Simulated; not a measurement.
Reactions of CH3ClOSi, SMILES `Cl[SiH]1CO1`.

Gas-phase electronic energies from the program, PBE0-D4/def2-TZVP geometries. CBS: MP2 limit from def2 TZ/QZ plus the TZ coupled-cluster correction, frozen cores. This one scheme is used for every species. DFT in def2-TZVPP. def2 core potentials past Kr. For As, Br, In outer-core shells are correlated without core-valence functions, which leaves a few kJ/mol of doubt a bond. Scalar relativity is left out up to krypton. One conformer a species, not always the lowest.

```
                                                                     reaction  CCSD(T)/CBS(def2) (kJ/mol)
`Cl[SiH]1CO1` + `F[CH]([AlH2])[SiH3]` → `F[Si]1(Cl)CO1` + `[AlH2][CH2][SiH3]`                           ?
                  `Cl[SiH]1CO1` + `CC(F)Cl` → `F[C@H](Cl)[Si@@H]1CO1` + `CCl`                         178
                                     `Cl[SiH]1CO1` + H₂S → `S[SiH]1CO1` + HCl                          36
                              `Cl[SiH]1CO1` + `CCCF` → `C[SiH]1CO1` + `FCCCl`                         117
  `Cl[SiH]1CO1` + `[SiH3][O][InH][Br]` → `[SiH3]O[Si]1(Cl)CO1` + `[Br][InH2]`                         -66
                                    `Cl[SiH]1CO1` + HBr → `Br[SiH]1CO1` + HCl                           2
                     `Cl[SiH]1CO1` + `COCCOC=O` → `CO[Si]1(Cl)CO1` + `CCOC=O`                           ?
   `Cl[SiH]1CO1` + `O[SiH2][NH][AlH2]` → `[AlH2][NH][Si]1(Cl)CO1` + `O[SiH3]`                          -6
                                   `Cl[SiH]1CO1` + `SS` → `SS[SiH]1CO1` + HCl                          32
                           `Cl[SiH]1CO1` + `[AsH3]` → `[AsH2][SiH]1CO1` + HCl                           ?
```

(1) Fill in the missing values. (Estimate.)

Largest T1 diagnostic: 0.014, for `CCOC=O`.

Results:

(1) The calculation gave: `Cl[SiH]1CO1` + `F[CH]([AlH2])[SiH3]` → `F[Si]1(Cl)CO1` + `[AlH2][CH2][SiH3]`: -275.4 kJ/mol; `Cl[SiH]1CO1` + `COCCOC=O` → `CO[Si]1(Cl)CO1` + `CCOC=O`: -182.1 kJ/mol; `Cl[SiH]1CO1` + `[AsH3]` → `[AsH2][SiH]1CO1` + HCl: +67.9 kJ/mol.

Wall times of runs on species here (2 to 15 atoms): PBE0-D4/def2-TZVPP single point (28 runs), 0.2 to 5 s each on 2 to 4 threads, plus one NVIDIA H100 GPU for one of the runs; PBE0-D4/def2-TZVP vibrational analysis (21 runs), 1.5 s to 4.3 min each on 2 to 4 threads. They ran on various AMD EPYC, Arm Neoverse and Intel Xeon processors (where recorded). Some hosts and some GPUs were shared with other jobs. The program was a development build.
